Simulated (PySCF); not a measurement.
Identify the unknown among the candidates.

All candidates are C5H11PS.

- 13C NMR: chemical shifts (computed TMS as zero) by class: 23.1 (2 C), 21.1 (1 C), 6.1 (2 C) ppm [GIAO PBE0/pcSseg-1]
- NMR, other nuclei: isotropic shieldings of nuclei other than C and H, by class: 295 (1 P), 723 (1 S) ppm [GIAO PBE0/pcSseg-1]
- Dipole: 5.12 D [PBE0/def2-SVPD]
- UV, first state: lowest singlet excitation: 5.74 eV (216 nm, f = 0.030) [TDDFT PBE0/def2-SVPD]
- 1H NMR: chemical shifts (computed TMS as zero) by class: 1.38 (6 H), 1.01 (1 H), 0.84 (2 H), 0.45 (2 H) ppm [GIAO PBE0/pcSseg-1]
- Rotational structure: rotational constants A, B, C: 2.455, 1.354, 1.183 GHz [GFN2-xTB]
- UV, strongest line: among the 8 lowest singlet transitions: S2 at 5.77 eV (215 nm, f = 0.053) [TDDFT PBE0/def2-SVPD]
- Polarisability: 104.9 au [PBE0/def2-SVPD]
- Triplet: lowest triplet excitation (Tamm–Dancoff): 5.46 eV [TDA PBE0/def2-SVPD]

Gas-phase values; electronic properties from PySCF, density fitting. Levels stand in brackets. Isolated species at its GFN2-xTB geometry (one conformer only). GFN2-xTB frequencies show an imaginary mode (30i cm⁻¹), so this geometry is no minimum at that level. NMR values are class means; diastereotopic atoms form classes of their own.

Problem. Which candidate is it?
A. `CC(C)[C@@H]1C[P@H]1=S`
B. `C=C[P@](C)(=S)CC`
C. `C=C[P@H](=S)C(C)C`
D. `C=CCPCSC`
E. `CP(C)(=S)C1CC1`

Solution. E. It is `CP(C)(=S)C1CC1`. Numbering: `[CH3:1][P:2]([CH3:3])(=[S:4])[CH:5]1[CH2:6][CH2:7]1`. 5 carbons fall into 3 classes; from least to most shielded: chain sp3 carbon bound to phosphorus [C1/C3] (23.1 ppm, 2 C, up to 8.2 ppm apart in this geometry), ring sp3 carbon bound to phosphorus [C5] (21.1 ppm), three-membered-ring carbon [C6/C7] (6.1 ppm, 2 C, up to 2.5 ppm apart in this geometry). Hydrogen classes from least to most shielded: 6 H on 2 like atoms (sp3 carbon bound to phosphorus), C1/C3 (1.38 ppm, a mean of values up to 0.8 ppm apart in this geometry), 1 H on an sp3 carbon bound to phosphorus, C5 (1.01 ppm), 2 H on 2 three-membered-ring carbons, C6/C7 (0.84 ppm), 2 H on 2 three-membered-ring carbons, C6/C7 (0.45 ppm). The other shieldings belong to: 295 ppm, phosphorus bonded to 3 C and S [P2]; 723 ppm, sulfur bonded to P [S4]. The optimised geometry has point group C1 and is an asymmetric top.

The others, at the same levels:
- `C=CCPCSC` fails: it has 5 carbon classes against 3; its computed 13C shifts are 142.6 (1 C), 122.9 (1 C), 34.0 (1 C), 31.2 (1 C), 20.9 (1 C) ppm, 1H shifts are 6.36 (1 H), 5.75 (1 H), 5.47 (1 H), 3.14 (1 H), 2.67 (2 H), 2.63 (2 H), 2.24 (3 H) ppm and rotational constant A is 3.422 GHz (against 2.455 GHz).
- `C=C[P@](C)(=S)CC` fails: it has 5 carbon classes against 3; its computed 13C shifts are 146.8 (1 C), 140.2 (1 C), 32.8 (1 C), 26.1 (1 C), 8.0 (1 C) ppm, 1H shifts are 7.00 (1 H), 6.71 (1 H), 6.34 (1 H), 1.69 (1 H), 1.58 (1 H), 1.58 (3 H), 1.15 (3 H) ppm and rotational constant A is 1.679 GHz (against 2.455 GHz).
- `CC(C)[C@@H]1C[P@H]1=S` fails: it has 5 carbon classes against 3; its computed 13C shifts are 39.5 (1 C), 37.0 (1 C), 25.8 (1 C), 22.4 (1 C), 21.3 (1 C) ppm, 1H shifts are 5.27 (1 H), 1.48 (1 H), 1.35 (1 H), 1.21 (3 H), 1.06 (3 H), 0.92 (1 H), 0.57 (1 H) ppm and lowest singlet excitation is 4.96 eV (250 nm, f = 0.011) (against 5.74 eV).
- `C=C[P@H](=S)C(C)C` fails: it has 5 carbon classes against 3; its computed 13C shifts are 147.0 (1 C), 138.4 (1 C), 34.9 (1 C), 19.3 (1 C), 13.8 (1 C) ppm, 1H shifts are 7.04 (1 H), 7.01 (1 H), 6.80 (1 H), 6.41 (1 H), 1.79 (1 H), 1.34 (3 H), 1.03 (3 H) ppm and rotational constant A is 2.224 GHz (against 2.455 GHz).

Each candidate is one conformer, not necessarily the lowest. Dipoles, sizes and rotational constants follow the conformer. The torsions of the flexible species, by atom-mapped SMILES:
- `[CH3:1][P:2]([CH3:3])(=[S:4])[CH:5]1[CH2:6][CH2:7]1`: C1–P2–C5–C6 46°
- `[CH2:1]=[CH:2][CH2:3][PH:4][CH2:5][S:6][CH3:7]`: C1–C2–C3–P4 15°, C2–C3–P4–C5 75°, C3–P4–C5–S6 164°, P4–C5–S6–C7 65°
- `[CH2:1]=[CH:2][P@:3]([CH3:4])(=[S:5])[CH2:6][CH3:7]`: C1–C2–P3–C4 128°, C2–P3–C6–C7 70°
- `[CH3:1][CH:2]([CH3:3])[C@@H:4]1[CH2:5][P@H:6]1=[S:7]`: C1–C2–C4–C5 157°
- `[CH2:1]=[CH:2][P@H:3](=[S:4])[CH:5]([CH3:6])[CH3:7]`: C1–C2–P3–S4 5°, C2–P3–C5–C6 -167°

Run times: 10 timed runs behind this (inputs of 18 atoms) needed 27 s to 2.7 min of wall time each (median 43 s), on one thread of Arm Neoverse V1 or Arm Neoverse V2 (where recorded). Among them: PBE0/pcSseg-1 NMR shielding (5 runs), 27 to 41 s each; TDDFT PBE0/def2-SVPD (2 runs), 44 s each. Each time covers all that its run computed. Some hosts were shared with other jobs, which can slow a run.
